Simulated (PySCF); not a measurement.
Mean harmonic wavenumber (cm⁻¹) of eight halogen compounds: PBE-D3(BJ) beside PBE0-D3(BJ), computed with PySCF for isolated molecules in the bases named; differences from unrounded values. The eight are the first of their class met in an unordered collection, after screening for sound electronic states; none was chosen by its value. Each level has its own optimised geometry.

| molecule | basis | PBE0-D3(BJ) | PBE-D3(BJ) | difference |
|---|---|---|---|---|
| C3H4F2O2, SMILES FC1(F)COCO1 | def2-SVP | 1276 | 1219 | -57 |
| (Z)-2-chloro-3-fluorobut-2-ene (C₄H₆ClF), SMILES C/C(F)=C(\C)Cl | def2-SVP | 1341 | 1294 | -47 |
| C₄H₄ClF, SMILES C(=C/C(=C)Cl)/F | def2-SVP | 1268 | 1221 | -47 |
| C4H2BrF, SMILES F/C=C(/Br)C#C | def2-SVP | 1093 | 1046 | -46 |
| C4H5F, SMILES C#C[C@H](C)F | def2-SVP | 1418 | 1366 | -52 |
| C5H7F, SMILES C1(CCC=1F)C | def2-SVP | 1431 | 1382 | -50 |
| 1-bromo-1,1-difluoroethane (C2H3BrF2), SMILES CC(F)(F)Br | def2-SVP | 1230 | 1184 | -46 |
| bromo(trichloro)methane (CBrCl3), SMILES ClC(Cl)(Br)Cl | def2-SVP | 443 | 412 | -31 |

PBE-D3(BJ) lies below PBE0-D3(BJ) in 8 and above it in 0 of the eight; the mean signed difference is -47 and the largest -57 cm⁻¹.
